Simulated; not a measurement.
Hf IV, 69 electrons, occupied as [Kr] 4d10 4f14 5s1 5p6 5d1 6p1 (not the ground configuration).

All-electron calculation, non-relativistic Kohn-Sham, PBE, spin-polarised, spherical densities, point nucleus; open shells are filled with parallel spins first (spin-orbit coupling, left out, can overturn this in heavy ions); relativity is left out, which matters for an element this heavy. Program: a radial shooting solver on a logarithmic mesh with Libxc functionals.

Energy parts (Ry):
part                       energy
total                 -28642.0842
kinetic                28634.5668
electron-nucleus      -68032.7413
Hartree                11340.0116
exchange-correlation    -583.9214

Orbitals (lengths in bohr, moments of r in powers of bohr):
orbital,occ.,eigenvalue (Ry),<r>,<r^2>
1s up,1,-4427.391,0.02104,0.0005919
1s down,1,-4427.382,0.02104,0.0005919
2s up,1,-725.0956,0.08903,0.009291
2s down,1,-725.0858,0.08903,0.009291
2p up,3,-694.2081,0.07534,0.006877
2p down,3,-694.1988,0.07534,0.006877
3s up,1,-165.7695,0.2268,0.05858
3s down,1,-165.7639,0.2268,0.05858
3p up,3,-151.5604,0.2167,0.05429
3p down,3,-151.5542,0.2167,0.05429
3d up,5,-125.0824,0.1904,0.04241
3d down,5,-125.0747,0.1904,0.04241
4s up,1,-34.47328,0.5081,0.2911
4s down,1,-34.45982,0.5080,0.2910
4p up,3,-28.61654,0.5167,0.3034
4p down,3,-28.60193,0.5165,0.3032
4d up,5,-17.99250,0.5378,0.3351
4d down,5,-17.97423,0.5373,0.3344
4f up,7,-4.34504,0.6456,0.5268
4f down,7,-4.30818,0.6407,0.5174
5s up,1,-6.64066,1.217,1.660
5s down,0,-6.50619,1.215,1.655
5p up,3,-4.97533,1.340,2.024
5p down,3,-4.83639,1.339,2.023
5d up,1,-2.48755,1.786,3.663
5d down,0,-2.35045,1.790,3.681
6p up,1,-1.60098,3.241,11.69

The highest occupied level is 6p up at -21.782 eV. The configuration is held as typed, so some empty levels lie below it. The spin density at the nucleus is 112.3 e/bohr^3 (1s 0.2, 2s 0.1, 3s 0.1, 4s 0.0, 5s 111.9). Virial ratio -V/T = 2.00026. The electron density at the nucleus is 2.668e+05 e/bohr^3. Summed over all electrons, <r^2> = 43.14 bohr^2, which gives a Langevin (diamagnetic) susceptibility term of -34.2 x 10^-6 cm^3/mol. Spin moment in Bohr magnetons: 3.

Timing: the calculation behind this took 0.33 s of wall time on one thread (processor not recorded).
